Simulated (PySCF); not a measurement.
Species: C5H8AsN.
Bonds: As1–C2, C2–N3, N3–C4 (aromatic), C4–C5 (aromatic), C5–C6 (aromatic), C6–C7 (aromatic), N3–C7 (aromatic). Hydrogens: H8, H9 on As1; H10, H11 on C2; H12 on C4; H13 on C5; H14 on C6; H15 on C7.

Torsions of this conformer, `[AsH2:1][CH2:2][n:3]1[cH:4][cH:5][cH:6][cH:7]1`: As1–C2–N3–C4 -89°, H–As1–C2–N3 43°, H–As1–C2–N3 -47°.

The closed-shell ground state was solved at several levels (PySCF, density fitting, gas phase). Geometry: GFN2-xTB, one conformer, isolated molecule. Relativistic effects, spin–orbit coupling among them, are left out although an element past zinc is present.

| level | basis functions | total energy (Eh) | HOMO (eV) | LUMO (eV) | gap (eV) | dipole (D) |
| --- | --- | --- | --- | --- | --- | --- |
| PBE0/def2-SVPD | 222 | -2484.9363 | -6.18 | -0.12 | 6.06 | 1.28 |
| PBE0/pcSseg-1 | 183 | -2485.1087 | -6.14 | 0.03 | 6.17 | 1.28 |
| B3LYP/pcJ-1 (pcSseg-1 on As) | 283 | -2485.7682 | -5.89 | -0.15 | 5.74 | 1.36 |

Problem. What might wB97X-D/def2-SVPD (222 basis functions) give for the same quantities?

Solution. Total energy -2485.4764 Eh, HOMO -7.97 eV, LUMO 1.57 eV, gap 9.54 eV, dipole 1.33 D.

Problem. Over all these levels, which gives the widest orbital gap and which the narrowest?

Solution. wB97X-D/def2-SVPD (range-separated hybrid) has the widest, 9.54 eV, and B3LYP/pcJ-1 (pcSseg-1 on As) (global hybrid, 20 % exact exchange) the narrowest, 5.74 eV. Functional and basis both differ between the two, so the spread mixes both effects.

Problem. How far do the dipole and the HOMO energy spread over the levels?

Solution. The dipole runs from 1.28 to 1.36 D (mean 1.31 D) and the HOMO from -7.97 to -5.89 eV.

The pairwise dispersion term of wB97X-D wasn't added to the energies; at a given geometry it leaves orbitals and properties as they are.

Time and hardware: 4 timed runs behind this (inputs of 15 atoms) took 40 s to 2.4 min of wall time each, on one thread of various Arm Neoverse and Intel Xeon processors. Of these: PBE0/pcSseg-1 NMR shielding, 40 s; TDDFT PBE0/def2-SVPD, 52 s; TDDFT wB97X-D/def2-SVPD, 57 s. This isn't a like-for-like benchmark. The hosts were shared with other jobs, which can slow a run.
